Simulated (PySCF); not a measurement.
Geometry:
| atom | x (Å) | y (Å) | z (Å) |
| --- | --- | --- | --- |
| C1 | -2.933 | 2.118 | 1.133 |
| C2 | -2.247 | 1.201 | 0.770 |
| C3 | -1.438 | 0.121 | 0.343 |
| C4 | -2.042 | -1.106 | 0.050 |
| C5 | -1.343 | -2.211 | -0.371 |
| P6 | 0.377 | -2.313 | -0.620 |
| C7 | 0.818 | -0.669 | -0.182 |
| C8 | 2.274 | -0.470 | -0.313 |
| C9 | 2.859 | 0.876 | 0.020 |
| O10 | 2.958 | -1.401 | -0.687 |
| C11 | -0.063 | 0.317 | 0.228 |
| H12 | -3.535 | 2.917 | 1.447 |
| H13 | -3.117 | -1.173 | 0.166 |
| H14 | -1.903 | -3.116 | -0.573 |
| H15 | 3.935 | 0.849 | -0.136 |
| H16 | 2.652 | 1.126 | 1.059 |
| H17 | 2.421 | 1.642 | -0.616 |
| H18 | 0.319 | 1.299 | 0.474 |

All values are calculated (PySCF 2.14.0 with density-fitted response routines): PBE0/pcSseg-1 with gauge-including orbitals, GFN2-xTB structure. Single conformer, rapidly exchanging positions averaged, no relativistic terms, gas phase.

δ = σ(ref) − σ, references computed at the same level: $^{13}$C (σ = 186.93 ppm) and $^{1}$H (σ = 31.72 ppm) against TMS; H3PO4 for $^{31}$P (σ = 318.38 ppm); $^{17}$O (σ = 336.08 ppm) against H2O.

```tsv
atoms	nucleus	count	Hirshfeld charge	δ (ppm)
P6	$^{31}$P	1	0.14	?
O10	$^{17}$O	1	-0.23	652.9
C3	$^{13}$C	1	0.01	126.5
C5	$^{13}$C	1	-0.10	169.6
C8	$^{13}$C	1	0.15	201.6
H18	$^{1}$H	1	0.05	?
C4	$^{13}$C	1	-0.02	145.0
H15/H16/H17	$^{1}$H	3	0.06	2.68
C11	$^{13}$C	1	-0.03	144.3
C1	$^{13}$C	1	-0.10	90.8
H14	$^{1}$H	1	0.05	?
C2	$^{13}$C	1	-0.04	?
H13	$^{1}$H	1	0.06	8.33
C7	$^{13}$C	1	-0.08	?
C9	$^{13}$C	1	-0.12	26.6
H12	$^{1}$H	1	0.10	3.07
```

Task: Fill in the missing shifts.

Result: 
- C7: 175.0 ppm, substituted aromatic carbon
- C2: 90.2 ppm, alkyne carbon; sp carbons lie upfield of alkene carbons because the cylindrical π system leaves one tensor component strongly shielded
- H14: 9.41 ppm, hydrogen on an aromatic CH; the ring current deshields protons in the ring plane
- H18: 8.56 ppm, hydrogen on an aromatic CH; ring current plus the deshielding of an ortho carbonyl group
- P6: 274.5 ppm, phosphorus bonded to 2 C, in a 6-membered ring

Shifts are as computed. Against solution values, carbons near 30 ppm lie about +3 ppm off and those near 130 ppm about +5 ppm. Of 1211 compounds with measured shifts, 218 miss one by over three times the rms of a fit or turn the order of signals round; such compounds aren't used in these exercises. Unscaled 17O shifts of doubly bonded oxygen tend to come out too high, by tens of ppm or more. Experimental scales use liquid or dissolved standards, which lie at an offset from isolated H2O (liquid H2O: subtract about 36 ppm) and H3PO4.

The PBE0/pcSseg-1 NMR shielding run behind this (18 atoms in its input) took 63 s (wall time) on one thread of Intel Xeon Platinum 8488C, with a peak memory of 1.1 GiB. The host was shared with other jobs, which can slow a run.
